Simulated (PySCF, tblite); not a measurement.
Compound: C₈H₁₈S.
Structure used (GFN2-xTB), in Å, numbered top down from 1:
```xyz
27
C8H18S angstrom
C      3.9550   -0.7391   -0.7695
S      3.6988    0.5511    0.4817
C      2.0865    0.0305    1.1572
C      0.9340    0.2845    0.1982
C     -0.3968   -0.0964    0.8445
C     -1.6437    0.1024   -0.0370
C     -1.5705   -0.7617   -1.2981
C     -1.8062    1.5714   -0.4328
C     -2.8664   -0.3259    0.7819
H      3.2320   -0.6314   -1.5729
H      4.9578   -0.5988   -1.1583
H      3.8707   -1.7163   -0.3021
H      1.9671    0.6164    2.0685
H      2.1650   -1.0250    1.4228
H      1.0840   -0.3037   -0.7078
H      0.9359    1.3405   -0.0740
H     -0.3489   -1.1477    1.1420
H     -0.5208    0.4935    1.7564
H     -0.7733   -0.4297   -1.9582
H     -1.3973   -1.8045   -1.0404
H     -2.5067   -0.6975   -1.8483
H     -2.7505    1.7151   -0.9534
H     -1.8021    2.2086    0.4487
H     -1.0064    1.8919   -1.0950
H     -3.7769   -0.2032    0.1999
H     -2.9538    0.2755    1.6840
H     -2.7864   -1.3707    1.0741
```

Level of theory: PBE0/pcSseg-1 in PySCF (dipole) on a GFN2-xTB geometry, gas phase.

Take the most abundant isotopes and a rigid rotor. The values belong to one conformer with, in the numbering `[CH3:1][S:2][CH2:3][CH2:4][CH2:5][C:6]([CH3:7])([CH3:8])[CH3:9]`, C1–S2–C3–C4 -72°, S2–C3–C4–C5 -177°, C3–C4–C5–C6 -179°.

Q: What are A, B and C (cm⁻¹)?

A: Ia = 174.67, Ib = 1005.48, Ic = 1040.66 u·Å²; 505379 MHz·u·Å²/I gives 2893, 502.6 and 485.6 MHz, that is A = 0.09651, B = 0.01677, C = 0.01620 cm⁻¹.

Q: Classify the top.

A: A near-prolate asymmetric top: κ = (2 × 502.6 − 2893 − 485.6)/(2893 − 485.6) = -0.99.

Q: Is it planar, by Δ = Ic − Ia − Ib?

A: Not planar: Δ = Ic − Ia − Ib = -139.49 u·Å². For a rigid frame Δ = −2 Σ m c², so Σ m c² = 69.75 u·Å² lies off the ab plane: 25.16 from hydrogen and 44.59 from heavier atoms. The atom farthest from that plane is 2.12 Å away.

Q: Predict some low-J microwave lines.

A: The dipole components are |μa| = 1.23 D, |μb| = 1.05 D, |μc| = 0.81 D. Intensities carry the squares of the components, which stand as 1.00 : 0.73 : 0.44 (a : b : c). Some lines, for components of 0.1 D or more:

```json
{"type": "a", "branch": "R", "J(Ka,Kc)": "3(1,3) ← 2(1,2)", "MHz": "2939", "lower level (cm⁻¹)": "0.178"}
{"type": "b", "branch": "R", "J(Ka,Kc)": "2(1,2) ← 1(0,1)", "MHz": "4350", "lower level (cm⁻¹)": "0.033"}
{"type": "c", "branch": "Q", "J(Ka,Kc)": "5(2,4) ← 5(1,4)", "MHz": "7071", "lower level (cm⁻¹)": "0.579"}
{"type": "c", "branch": "R", "J(Ka,Kc)": "2(2,1) ← 1(1,1)", "MHz": "9183", "lower level (cm⁻¹)": "0.113"}
{"type": "b", "branch": "R", "J(Ka,Kc)": "3(2,1) ← 2(1,2)", "MHz": "10189", "lower level (cm⁻¹)": "0.178"}
{"type": "c", "branch": "R", "J(Ka,Kc)": "4(2,2) ← 3(1,2)", "MHz": "11101", "lower level (cm⁻¹)": "0.280"}
{"type": "b", "branch": "Q", "J(Ka,Kc)": "4(4,1) ← 4(3,2)", "MHz": "16795", "lower level (cm⁻¹)": "1.050"}
{"type": "b", "branch": "R", "J(Ka,Kc)": "5(3,3) ← 4(2,2)", "MHz": "16937", "lower level (cm⁻¹)": "0.650"}
{"type": "b", "branch": "R", "J(Ka,Kc)": "5(3,2) ← 4(2,3)", "MHz": "16938", "lower level (cm⁻¹)": "0.650"}
{"type": "c", "branch": "R", "J(Ka,Kc)": "4(4,0) ← 3(3,0)", "MHz": "20748", "lower level (cm⁻¹)": "0.918"}
{"type": "c", "branch": "R", "J(Ka,Kc)": "4(4,1) ← 3(3,1)", "MHz": "20748", "lower level (cm⁻¹)": "0.918"}
{"type": "b", "branch": "R", "J(Ka,Kc)": "4(4,0) ← 3(3,1)", "MHz": "20748", "lower level (cm⁻¹)": "0.918"}
{"type": "c", "branch": "Q", "J(Ka,Kc)": "5(5,1) ← 5(4,1)", "MHz": "21593", "lower level (cm⁻¹)": "1.775"}
{"type": "b", "branch": "R", "J(Ka,Kc)": "5(4,2) ← 4(3,1)", "MHz": "21736", "lower level (cm⁻¹)": "1.050"}
{"type": "c", "branch": "R", "J(Ka,Kc)": "5(5,0) ← 4(4,0)", "MHz": "26535", "lower level (cm⁻¹)": "1.610"}
```

Its GFN2-xTB frequencies are all real (lowest 21 cm⁻¹). No vibrational averaging or centrifugal distortion is included, and the geometry carries the error of its method. A rigid rotor knows nothing of internal rotation, which can split or shift real lines.

Wall times with 27 atoms in the input: PBE0/pcSseg-1 NMR shielding in PySCF, 87 s, on one thread of Intel Xeon. The hosts were shared with other jobs, which can slow a run.
